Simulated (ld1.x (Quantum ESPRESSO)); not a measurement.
## tantalum: TM pseudisation with PBE, scalar-relativistic reference atom.

- Element: tantalum
- Generator: ld1.x (Quantum ESPRESSO) 7.5
- Type: norm-conserving Troullier–Martins (Kleinman–Bylander form)
- Functional: PBE
- Relativity: scalar-relativistic
- Frozen core: [Kr] 4d10 4f14
- Valence charge: 13
- Reference configuration: 5s2 5p6 5d3 6s1 6p0 (charge +1)
- Partial waves: 5s (bound): rc 1.20 bohr; 5p (bound): rc 1.95 bohr; 5d (bound): rc 2.75 bohr
- Local potential: all-electron potential smoothed inside 1.05 bohr (lloc = -1)
- Core correction: a·sin(br)/r model core, default radius (core density twice the valence density)

Occupied shells without a wave of their own: 6s. They enter only through the test configuration that unscreens the potential, and ld1.x also counts them in the model core charge.

Q: Does the generator finish with these settings?

A: No. ld1.x (Quantum ESPRESSO) 7.5 stopped with "run_pseudo: Errors in PS-KS equation": the pseudo-atom solver did not find the valence states with the expected number of nodes, which is the usual sign of a ghost state. Before that it printed "Warning: n=2, l=0 expected 1 nodes, found 2".

The calculation behind this lasted 0.53 s of wall time on one thread (processor not recorded).
